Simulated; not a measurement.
Basis sets compared for Ti(C5H4Me)2(SH)2 (C₁₂H₁₆S₂Ti). The state is a singlet with charge 0. Geometry PBE-D4/def2-SVP. The program on 2 threads of AMD EPYC 7R13 on a shared host and a share (18 GiB) of an NVIDIA H100 80GB HBM3; times are rough, and most runs start from earlier orbitals.

```csv
atom,x (Å),y (Å),z (Å)
C1,-1.564,-0.074,-1.806
C2,-3.035,0.200,-1.871
C3,-0.506,0.892,-1.831
C4,0.738,0.208,-1.810
C5,0.466,-1.195,-1.769
C6,-0.945,-1.361,-1.777
C7,1.826,0.594,1.146
C8,2.464,1.844,0.617
C9,0.909,0.539,2.241
C10,0.545,-0.810,2.468
C11,1.244,-1.621,1.520
C12,2.048,-0.757,0.730
S13,-1.450,1.764,0.750
S14,-1.926,-1.886,0.842
Ti15,-0.254,-0.270,0.272
H16,-3.604,-0.571,-1.317
H17,-3.381,0.195,-2.927
H18,-3.277,1.185,-1.429
H19,-0.639,1.980,-1.855
H20,1.727,0.679,-1.837
H21,1.204,-2.005,-1.756
H22,-1.475,-2.320,-1.755
H23,3.036,1.655,-0.311
H24,3.171,2.268,1.360
H25,1.696,2.617,0.408
H26,0.560,1.410,2.805
H27,-0.138,-1.167,3.246
H28,1.159,-2.708,1.414
H29,2.722,-1.065,-0.079
H30,-1.500,1.723,2.111
H31,-1.820,-1.941,2.199
```

Single mean-field runs in def2-TZVP are fitted with def2-universal-jkfit.

Binding counts from free atoms (C triplet, S triplet, Ti triplet, H doublet) in the same basis, without a counterpoise term.

| level | functions | energy (Eh) | HOMO (eV) | LUMO (eV) | binding per atom (eV) | wall time |
| --- | --- | --- | --- | --- | --- | --- |
| PBE-D4/def2-SVP | 315 | -2111.0814 | -4.71 | -2.63 | 4.82 | 3.5 s |
| PBE0-D4/def2-SVP | 315 | -2111.2107 | -5.74 | -1.78 | 4.71 | 2.4 s |

Task: Estimate the rows for PBE-D4/def2-TZVP (with forces), PBE0-D4/def2-TZVP.

Result: 
```csv
level,functions,energy (Eh),HOMO (eV),LUMO (eV),binding per atom (eV),wall time
PBE-D4/def2-TZVP (with forces),587,-2111.9543,-4.89,-2.77,–,5.5 s
PBE0-D4/def2-TZVP,587,-2112.0734,-5.88,-1.86,4.65,3.4 s
```
